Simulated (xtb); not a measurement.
NO2 (SMILES [O]N=O), doublet, from a rough starting geometry.

The xtb input:
```
$ xtb mol.xyz --gfn 2 --uhf 1 --opt vtight --json

# file mol.xyz
3

O      1.13762375    -0.17653735    -0.02492532
N      0.02567351     0.31768970    -0.01321821
O     -1.12684037    -0.14741471    -0.03569424
```

Problem. What dipole moment does GFN2-xTB (xtb) give?

Solution. 0.81 D

Problem. Predict the total energy at the end of the optimisation from GFN2-xTB.

Solution. -10.9061 Eh
